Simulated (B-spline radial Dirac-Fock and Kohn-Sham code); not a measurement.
## Scattering functions of Cm

System: the free curium atom, configuration [Rn] 5f8 6d1 7s1 (not the ground configuration).

Method: Dirac-Fock orbitals of the configuration average with a finite nucleus. Computed with a radial atomic solver. f₀ is the Fourier transform of the spherical electron density, S the Waller-Hartree incoherent function, and s = sin θ/λ.

```
s (Å⁻¹)      f₀       S
      0  96.000   0.000
   0.05  94.331   2.138
    0.1  90.591   5.659
   0.15  86.125   9.145
    0.2  81.382  12.397
   0.25  76.640  15.338
    0.3  72.129  18.093
   0.35  67.979  20.720
    0.4  64.221  23.195
   0.45  60.832  25.502
    0.5  57.763  27.661
    0.6  52.397  31.662
    0.7  47.826  35.357
    0.8  43.878  38.778
    0.9  40.443  41.950
      1  37.429  44.890
    1.1  34.748  47.587
    1.2  32.330  50.022
    1.4  28.076  54.135
    1.6  24.448  57.491
    1.8  21.411  60.408
      2  18.968  63.063
    2.5  15.046  68.925
      3  12.875  73.726
    3.5  11.168  77.407
      4   9.553  80.169
      5   6.945  84.047
      6   5.478  86.728
```

f₀ starts at the number of electrons, 96, and has fallen to half at s ≈ 0.70 Å⁻¹. The sum of ⟨r²⟩ over the electrons is 100.3 bohr². It fixes the forward electron scattering factor, f_e(0) = (a₀/3)Σ⟨r²⟩ = 17.693 Å.
